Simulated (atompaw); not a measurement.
## How hard is this nitrogen PAW (atompaw) potential?

nitrogen, PAW, made with atompaw 4.2.0.5 (PBE, non-relativistic). Core [He], reference 2s2 2p3. Waves: 2s (bound): rc 1.20 bohr; 2s channel at -0.5 Ry: rc 2.45 bohr; 2p (bound): rc 2.45 bohr; 2p channel at 0.05 Ry: rc 2.45 bohr. Local part: troulliermartins scheme with l = 2 at 0.5 Ry, radius 1.76 bohr. Core correction: smooth core density matched at 1.80 bohr. Augmentation charge: sinc compensation charge, radius 1.85 bohr; PAW radius 2.45 bohr; waves and projectors: custom rrkj gramschmidtortho.

The pseudo-atom Hamiltonian at the reference potential is diagonalised in spherical Bessel functions j_l(qr) that vanish at 20 bohr, with q² up to the cutoff. All-electron valence levels (Ry): 2s -1.3640, 2p -0.5215.

Problem. How do the lowest levels (Ry) of each channel move with the cutoff, and are there ghosts?

Solution.

| cutoff (Ry) | s #1 | p #1 | p #2 | d #1 | f #1 | f #2 | Σ f·Δε (mRy) |
| --- | --- | --- | --- | --- | --- | --- | --- |
| 8 | -1.3391 | -0.5123 | 0.0370 | 0.0766 | 0.1191 | 0.2581 | 77.2 |
| 10 | -1.3496 | -0.5189 | 0.0366 | 0.0766 | 0.1191 | 0.2581 | 36.5 |
| 12 | -1.3567 | -0.5209 | 0.0363 | 0.0766 | 0.1191 | 0.2581 | 16.0 |
| 15 | -1.3605 | -0.5213 | 0.0360 | 0.0766 | 0.1191 | 0.2581 | 7.3 |
| 18 | -1.3626 | -0.5213 | 0.0359 | 0.0766 | 0.1191 | 0.2581 | 2.9 |
| 21 | -1.3631 | -0.5214 | 0.0359 | 0.0766 | 0.1191 | 0.2581 | 1.7 |
| 25 | -1.3634 | -0.5214 | 0.0359 | 0.0766 | 0.1191 | 0.2581 | 1.1 |
| 30 | -1.3636 | -0.5214 | 0.0359 | 0.0766 | 0.1191 | 0.2581 | 0.6 |
| 35 | -1.3638 | -0.5214 | 0.0359 | 0.0766 | 0.1191 | 0.2581 | 0.4 |
| 40 | -1.3639 | -0.5214 | 0.0359 | 0.0766 | 0.1191 | 0.2581 | 0.2 |
| 400 | -1.3639 | -0.5214 | 0.0359 | 0.0766 | 0.1191 | 0.2581 | 0.0 |

Result: no extra level below or beside the all-electron valence levels (s, p, d, f tested); 10 mRy is reached at 15 Ry and 1 mRy at 30 Ry.

Cost: the atompaw run behind this needed 0.36 s of wall time on one thread (processor not recorded).
